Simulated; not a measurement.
All-electron atom: the potassium ion K2+ in [Ne] 3s2 3p4 4f1 (not the ground configuration).

Calculated with a radial shooting solver on a logarithmic mesh with Libxc functionals: scalar-relativistic Kohn-Sham, PBEsol, spin-unpolarised, spherical densities, finite nucleus; Fermi nuclear charge, rms radius 3.4349 fm.

Energy parts (hartree):
| part | energy |
|---|---|
| total | -598.52300 |
| kinetic | 602.10221 |
| electron-nucleus | -1404.96605 |
| Hartree | 235.76159 |
| exchange-correlation | -31.42075 |

Orbitals (lengths in bohr, moments of r in powers of bohr; <r^-3> diverges for s and p1/2; r(90%) holds 90 % of the orbital's charge):
| orbital | occ. | eigenvalue (hartree) | r(90%) | <r^2> | <r^-3> |
|---|---|---|---|---|---|
| 1s | 2 | -130.6758 | 0.145 | 0.008852 | - |
| 2s | 2 | -14.33259 | 0.604 | 0.1780 | - |
| 2p | 6 | -11.65814 | 0.578 | 0.1519 | 155.2 |
| 3s | 2 | -2.46172 | 1.79 | 1.658 | - |
| 3p | 4 | -1.81691 | 1.97 | 1.953 | 17.71 |
| 3d | 0 | -0.88764 | 2.54 | 2.989 | 1.254 |
| 4s | 0 | -0.66926 | 4.57 | 11.17 | - |
| 4p | 0 | -0.52285 | 5.32 | 15.06 | 2.671 |
| 4f | 1 | -0.22827 | 8.38 | 37.40 | 0.01274 |

The highest occupied level is 4f at -6.211 eV. The configuration is held as typed, so some empty levels lie below it. The density falls to 0.001 e/bohr^3 at r = 3.30 bohr. The electron density at the nucleus is 5204 e/bohr^3 (large components only). Summed over all electrons, <r^2> = 49.81 bohr^2, which gives a Langevin (diamagnetic) susceptibility term of -39.5 x 10^-6 cm^3/mol.

Time and hardware: the run behind this took 0.07 s of wall time on one thread (processor not recorded).
